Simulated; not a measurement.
The numbers below are computed, except where a source is named.
Initial-state core-level shifts of the uranium ion U+ when its valence configuration changes from [Rn] 5f3 7s2. Level of theory: Dirac Kohn-Sham, PBE, spin-unpolarised, spherical densities, finite nucleus; open shells fill j = l - 1/2 first; Fermi nuclear charge, rms radius 5.8571 fm (a radial shooting solver on a logarithmic mesh with Libxc functionals). Shifts are changes of the shell-averaged eigenvalues in eV (positive: less bound); the change of the density at the nucleus, which sets a Mossbauer isomer shift, is in e/bohr^3, on a base of 6.135e+06.

valence,2p,3p,4p,6s,density at nucleus
5f5,+9.139,+9.601,+9.548,+7.144,-518.0
5f2 6d1 7s2,-4.726,-5.116,-5.043,-2.936,+131.6
5f3 6d1 7s1,+1.498,+1.471,+1.464,+1.497,-208.3
5f3 7s1 7p1,-0.948,-0.947,-0.949,-0.953,-165.6
5f1 6d2 7s2,-9.873,-10.724,-10.543,-5.917,+275.3
5f3 7p2,-1.867,-1.864,-1.868,-1.874,-338.3
5f2 6d1 7p2,-6.575,-6.971,-6.902,-4.767,-236.0
5f0.5 6d2 7s2 7p0.5,-14.030,-15.128,-14.868,-8.752,+390.5
5f4 7s1,+5.415,+5.693,+5.650,+4.115,-300.6

Timing: 10 timed runs behind this took 0.27 to 0.3 s of wall time each (median 0.28 s), on one thread (processor not recorded).
